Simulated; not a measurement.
Bk II, configuration [Rn] 5f9 7s1. All-electron calculation, Dirac Kohn-Sham, LDA (Slater exchange, VWN5 correlation), spin-unpolarised, spherical densities, finite nucleus; open shells fill j = l - 1/2 first; Fermi nuclear charge, rms radius 5.82 fm (estimated from 0.836 A^(1/3) + 0.57 fm). Program: a radial shooting solver on a logarithmic mesh with Libxc functionals.

X-ray form factor f0, the Fourier transform of the density (f0(0) = 96):

| sin(theta)/lambda (1/angstrom) | f0 (electrons) |
|---|---|
| 0.05 | 94.755 |
| 0.1 | 91.503 |
| 0.15 | 87.162 |
| 0.2 | 82.413 |
| 0.25 | 77.643 |
| 0.3 | 73.084 |
| 0.4 | 65.023 |
| 0.5 | 58.417 |
| 0.6 | 52.957 |
| 0.8 | 44.367 |
| 1 | 37.891 |
| 1.25 | 31.647 |
| 1.5 | 26.632 |
| 2 | 19.331 |

Timing: the run behind this took 0.25 s of wall time on one thread (processor not recorded).
